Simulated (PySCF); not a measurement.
silyl(silyloxy)silane (H8OSi3), SMILES [SiH3]O[SiH2][SiH3]. Heavy atoms are numbered as in [SiH3:1][O:2][SiH2:3][SiH3:4]. Hydrogens are named by the atom that carries them.

The structure is a stationary point at TPSSh-D3(BJ)/def2-SVP. The values are those of a single conformer.

Computed with PySCF with PBE/def2-TZVP.

ESP charges are fitted to the potential on shells at 1.4 to 2.0 van der Waals radii. Atomic charges (e), one atom of each kind:

```
atom          IAO  Löwdin  Mulliken  ESP fit  meta-Löwdin
----------  -----  ------  --------  -------  -----------
Si1 (SiH3)   0.82    0.13      0.26     0.31         0.69
O2          -0.84   -0.01     -0.32    -0.28        -0.79
Si3 (SiH2)   0.71    0.04      0.26     0.33         0.61
Si4 (SiH3)   0.21    0.09     -0.01     0.01         0.13
H on Si1    -0.13   -0.04     -0.03    -0.06        -0.10
H on Si3    -0.12   -0.03     -0.03    -0.07        -0.09
H on Si4    -0.08   -0.03     -0.01    -0.02        -0.06
```

Computed Mayer and Wiberg (Löwdin basis) orders of the bonds:
```
bond     Mayer  Wiberg
-------  -----  ------
Si1–O2    1.17    1.61
O2–Si3    1.17    1.58
Si3–Si4   0.95    1.16
```
